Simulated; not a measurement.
Results at the PBE0-D4/def2-TZVP geometry: HOMO energy (PBE0/def2-TZVPP) -6.77 eV; HOMO–LUMO gap (PBE0/def2-TZVPP) 7.46 eV; LUMO energy (B3LYP/def2-TZVPP) 0.45 eV.

Each molecule was computed in one conformer, which needn't be the lowest.

Task: Which molecule gave them?
A. `C=C1CBN1`
B. `CO[SiH2][BH][AlH2]`
C. `CBCBr`
D. `CNC1=CB1`

Result: D. The others give `CBCBr`: -8.23, 7.24, -1.24; `C=C1CBN1`: -6.61, 6.46, -0.38; `CO[SiH2][BH][AlH2]`: -7.16, 4.41, -2.89.

B3LYP here is the variant with VWN-RPA as its local correlation; programs differ in this.

Wall times of runs on species here: PBE0-D4/def2-TZVP vibrational analysis (2 runs), 2.5 to 3.7 min each. They ran on 2 threads of AMD EPYC 9B14 or Arm Neoverse V2. Shared hosts; development build.
